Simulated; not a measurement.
Species: Lr4+. Configuration: [Rn] 5f13. Method: Dirac Kohn-Sham, OLYP, spin-unpolarised, spherical densities, point nucleus; open shells fill j = l - 1/2 first; computed with a radial shooting solver on a logarithmic mesh with Libxc functionals.

Normalised radial functions P(r) = r R(r) (large component), r in bohr:

r	6p3/2	5f7/2
0.0007551	0.0012	0.0000
0.001007	0.0020	0.0000
0.001354	0.0034	0.0000
0.001806	0.0056	0.0000
0.002428	0.0095	0.0000
0.003239	0.0154	0.0000
0.004354	0.0251	0.0000
0.005807	0.0396	0.0000
0.007808	0.0614	0.0001
0.01041	0.0905	0.0003
0.01389	0.1263	0.0008
0.01867	0.1639	0.0024
0.02491	0.1868	0.0064
0.03349	0.1709	0.0169
0.04466	0.0911	0.0407
0.06005	-0.0589	0.0928
0.08009	-0.2112	0.1873
0.1077	-0.2417	0.3377
0.1436	-0.0498	0.5053
0.1931	0.2596	0.5981
0.2575	0.3299	0.4688
0.3462	-0.0349	0.0359
0.4618	-0.4636	-0.5488
0.6209	-0.3736	-1.0083
0.8281	0.2560	-1.0975
1.113	0.8546	-0.8755
1.485	0.9477	-0.5523
1.996	0.6235	-0.2664
2.663	0.2664	-0.0993
3.58	0.0665	-0.0249
4.775	0.0083	-0.0036

6p3/2: eigenvalue -66.035 eV, 4 radial nodes at r = 0.0541, 0.151, 0.339, 0.747 bohr, <r> = 1.50 bohr, 90 % of the charge inside 2.16 bohr. 5f7/2: eigenvalue -53.770 eV, 1 radial node at r = 0.353 bohr, <r> = 0.964 bohr, 90 % of the charge inside 1.51 bohr.

Run time: the calculation behind this needed 0.28 s on one thread (processor not recorded).
